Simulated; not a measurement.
Values are calculated unless marked as measured or tabulated.
Np89+, 4 electrons, occupied as [He] 2s2 (the NIST ground configuration).

Code: a radial shooting solver on a logarithmic mesh with Libxc functionals. Model: scalar-relativistic Kohn-Sham, PBE, spin-polarised, spherical densities, finite nucleus; Fermi nuclear charge, rms radius 5.7436 fm.

Energy parts (eV):
| part | energy |
|---|---|
| total | -336196.01 |
| kinetic | 447914.59 |
| electron-nucleus | -788912.75 |
| Hartree | 7404.82 |
| exchange-correlation | -2602.68 |

Orbitals (lengths in bohr, moments of r in powers of bohr; r(max) is where P^2 peaks):
orbital	occ.	eigenvalue (eV)	<r>	r(max)	<r^4>	<1/r>
1s	2	-131555.6	0.01339	0.007960	1.816e-07	125.3
2s	2	-33190.07	0.05450	0.04647	0.00002146	30.67
2p	0	-29502.76	0.05024	0.03935	0.00001846	25.50
3s	0	-14048.69	0.1290	0.1232	0.0005305	12.61

The highest occupied level is 2s at -33190 eV. For comparison, the ionisation energy in NIST's Atomic Spectra Database is 33300 eV (theoretical). In exact Kohn-Sham theory the highest level is minus the ionisation energy; the functional's error, spin-orbit coupling or QED terms that a run lacks, the filling of open shells and the uncertainty of a tabulated value can all part the two. The density falls to 0.001 e/bohr^3 at r = 0.22 bohr. Summed over all electrons, <r^2> = 0.007558 bohr^2, which gives a Langevin (diamagnetic) susceptibility term of -0.00599 x 10^-6 cm^3/mol.

Beside tabulated values, note that scalar-relativistic runs lack spin-orbit coupling.

The calculation behind this took 0.06 s of wall time on one thread (processor not recorded).
